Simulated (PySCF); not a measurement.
## A survey of 29Si NMR shifts

PySCF 2.14.0 with density-fitted response routines calculation with GFN2-xTB geometry and shieldings: GIAO PBE0/pcSseg-1; non-relativistic, single conformer, averaged over atoms made equivalent by symmetry, fast rotation or ring inversion, in vacuum.

Shieldings were converted by a linear fit to measured shifts: 29Si (scatter 8.9 ppm rms, 25.8 ppm with the 6 outliers that the fit left out vs TMS, solution or neat liquid). A few per cent of atoms miss by over 2 rms, more outside the fitted compound classes.

Problem. Give the 29Si shifts of `C=CC[Si@H](Cl)CC#N`.

Solution. 
| compound | environment | δ (ppm) |
| --- | --- | --- |
| C=CC[Si@H](Cl)CC#N | silicon bonded to 2 C, Cl, H | -3.9 |

Problem. Order these by 29Si shift, lowest first.
A. C=CC[SiH2]N(C)C(C)=O
B. CCC(C#N)(CC)O[SiH3]
C. C=NC(=O)[C@@H]([SiH3])C(C)C
D. C[Si](C)(C)[C@H](F)Cl
E. O=C1CCC(N[SiH3])CC1

Solution. C (-69.9 ppm, silicon bonded to C, 3 H), E (-56.8 ppm, silicon bonded to N, 3 H), B (-43.7 ppm, silicon bonded to O, 3 H), A (-29.6 ppm, silicon bonded to C, N, 2 H), D (-2.6 ppm, silicon bonded to 4 C).

Timing: 6 timed runs behind this (PBE0/pcSseg-1 NMR shielding; inputs of 16 to 22 atoms) took 24 to 88 s of wall time each (median 51 s), on one thread of Arm Neoverse V1 (where recorded). Some hosts were shared with other jobs.
